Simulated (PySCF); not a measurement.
Al₂H₈N₂, neutral, multiplicity 1. Atoms are numbered in the order given.

```xyz
12

Al     0.0000     0.0000     1.4302
Al     0.0000     0.0000    -1.4302
N      0.0000     1.3637     0.0000
H      0.8173     1.9781     0.0000
H     -0.8173     1.9781     0.0000
H     -1.4002     0.0000     2.1826
H      1.4002     0.0000     2.1826
N      0.0000    -1.3637     0.0000
H      0.8173    -1.9781     0.0000
H     -0.8173    -1.9781     0.0000
H     -1.4002     0.0000    -2.1826
H      1.4002     0.0000    -2.1826
```
Charge 0, spin multiplicity 1.

Geometry optimised at B3LYP-D3(BJ)/def2-SVP. The isomer is the one that the SMILES or the coordinates give; other isomers of the formula were not compared.

Level of theory: C-PCM-B3LYP/def2-SVP in PySCF.

The values are the electrostatic part of the solvation free energy, E(continuum) − E(gas) at the gas-phase geometry, in a cavity of scaled van der Waals radii (PySCF's table); cavitation and dispersion terms are not included. A continuum can't describe solvent molecules that bind to the metal. In vacuum the orbital gap is 7.60 eV. The dipole moment in vacuum is 0.00 D.

Computed values in water (ε = 78.36), chloroform (ε = 4.71), diethylether (ε = 4.24):
```csv
solvent,ε,ΔG(elec) (kcal/mol),dipole (D),gap (eV)
water,78.36,-10.0,0.00,7.91
chloroform,4.71,-7.7,0.00,7.87
diethylether,4.24,-7.5,0.00,7.87
```
